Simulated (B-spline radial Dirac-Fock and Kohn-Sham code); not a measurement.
# Atomic SCF run for B²⁺

ΔSCF core binding energies without Breit or QED terms, calculated with a radial atomic solver.

Input (task.json):

```json
{"items": [{"Z": 5, "q": 2, "cfg": [[1, 0, 2], [2, 0, 1]], "A": 11, "rrms": 2.406, "do": "settings", "holes": ["K", "L3", "M5"],
  "settings": [{"rel": "dirac", "method": "hf", "nuc": "fermi", "radius_factor": 1.0, "rmax": 45.0, "h": 0.3, "order": 8, "points": 10, "c_factor": 1.0, "maxit": 60, "damp": 0.2, "ndamp": 3, "tol": 1e-08}]}]}
```

Command: `python xray2_run.py task.json out`

Ground-state iterations:

```
iter   energy (Ha)        error
   1      -22.95259551  4.56e-01
   2      -23.38276609  1.59e-02
   3      -23.38331107  3.05e-03
   4      -23.38332925  6.02e-04
   5      -23.38332994  2.07e-05
   6      -23.38332994  6.96e-07
   7      -23.38332994  3.42e-09
```

The ground state converged in 7 iterations, with total energy -23.38333 Ha, virial ratio 1.99937 and highest orbital energy -37.83 eV. Holes are computed only in closed shells, and unreliable hole states are left out.
